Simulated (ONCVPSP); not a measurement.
**Before and after: ONCV potential for plutonium**

ONCVPSP 4.0.1 input, shortened (lines: element, Z, core and valence counts, functional; n l f; lmax; l rc ep ncon nbas qcut; lloc lpopt rc5 dvloc0; l nproj debl; icmod fcfact rcfact), PBEsol, scalar-relativistic:

```
  Pu 94.00   13    5  -116133      upf
    1    0    2.00
    2    0    2.00
    2    1    6.00
    3    0    2.00
    3    1    6.00
    3    2   10.00
    4    0    2.00
    4    1    6.00
    4    2   10.00
    4    3   14.00
    5    0    2.00
    5    1    6.00
    5    2   10.00
    5    3    5.50
    6    0    2.00
    6    1    6.00
    6    2    0.50
    7    0    2.00
    3
    0    2.55    0.00    5    8    4.90
    1    1.80    0.00    4    8    4.90
    2    3.10    0.00    4    8    3.10
    3    1.85    0.00    3    8    8.30
    4    5    1.55    1.00
    0    2    2.70
    1    3    3.80
    2    2    1.50
    3    3    3.40
    0    0.00    0.00
```

Change: p: qcut 5.1.

Cutoffs: the cutoffs (Ha) at which the residual kinetic energy of the hardest occupied pseudo-wave falls to 1 and 0.1 mHa per electron; they do not see the model core or the augmentation charge, which bear on the density cutoff. Errors are all-electron minus pseudo energies relative to the spin-unpolarised reference configuration.

Q: What does the change do?

A: The potential gets neither clearly harder nor softer (29 Ha and 58 Ha → 29 Ha and 56 Ha); the f channel sets the loose cutoff, while the largest relative change is in p, which becomes softer; the errors of the 4 common tests hardly move; neither file shows a bound ghost.

```tsv
quantity	base	changed
cutoff, loose	29 Ha	29 Ha
cutoff, tight	58 Ha	56 Ha
loose cutoff by channel	s 9.3 Ha, p 19 Ha, d 4.6 Ha, f 29 Ha	s 9.3 Ha, p 14 Ha, d 4.6 Ha, f 29 Ha
bound ghosts	none	none
GHOST(+) flags under 300 eV	s at 34.6 eV, d at 241.8 eV	s at 34.6 eV, d at 241.8 eV
error for 5f6 6s2 6p6 6d0 7s2, meV [ΔE -0.62 eV]	-14	-15
error for 5f6 6s2 6p6 6d0 7s1, meV [ΔE 5.73 eV]	-11	-11
error for 5f6 6s2 6p6 6d0 7s0, meV [ΔE 17.38 eV]	-5.7	-5.8
error for 5f7 6s2 6p6 6d0 7s0, meV [ΔE 7.75 eV]	+21	+20
s: phases at 2.59 bohr within 0.05 rad from the reference energy up to (Ha; the scan ends near 5)	1.2	1.2
p: phases at 1.83 bohr within 0.05 rad from the reference energy up to (Ha; the scan ends near 5)	to the end of the scan	to the end of the scan
d: phases at 3.15 bohr within 0.05 rad from the reference energy up to (Ha; the scan ends near 5)	4.2	4.2
f: phases at 1.87 bohr within 0.05 rad from the reference energy up to (Ha; the scan ends near 5)	to the end of the scan	to the end of the scan
```

The phases are scanned on a grid, which can step over a narrow ghost, so a range of agreement may be shorter than given.

Run times: of two timed runs behind this, the shorter took 7.9 s of wall time and the longer 8.1 s, on one thread (processor not recorded).
